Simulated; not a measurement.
Values are calculated unless marked as measured or tabulated.
Q: The mean radii <r> (bohr) of the occupied orbitals of an atom or ion are listed with their occupations. Level of theory: Dirac Kohn-Sham, relativistic LDA (MacDonald-Vosko exchange, VWN5 correlation), spin-unpolarised, spherical densities, finite nucleus; Fermi nuclear charge, rms radius of each element as measured or else 0.836 A^(1/3) + 0.57 fm (a radial shooting solver on a logarithmic mesh with Libxc functionals).

orbital  occ.      <r>
1s1/2       2  0.01537
2s1/2       2  0.06385
2p1/2       2  0.05217
2p3/2       4  0.06140
3s1/2       2   0.1658
3p1/2       2   0.1562
3p3/2       4   0.1730
3d3/2       4   0.1497
3d5/2       6   0.1548
4s1/2       2   0.3619
4p1/2       2   0.3612
4p3/2       4   0.3947
4d3/2       4   0.3935
4d5/2       6   0.4036
4f5/2       6   0.3961
4f7/2       8   0.4009
5s1/2       1   0.7148

Name the element and its charge. Open shells, if any, fill j = l - 1/2 first.

A: Z = 85, astatine, charge +24: At24+ in [Kr] 4d10 4f14 5s1. The 1s radius gives Z: for a bare nucleus <r> = (2 gamma + 1)/(2Z) with gamma = sqrt(1 - (Z/c)^2), 0.01511 bohr for Z = 85, and screening makes it slightly larger (0.01537 here). The occupations add up to 61, and the charge is Z minus that.

Cost: the run behind this took 0.09 s (wall time) on one thread (processor not recorded).
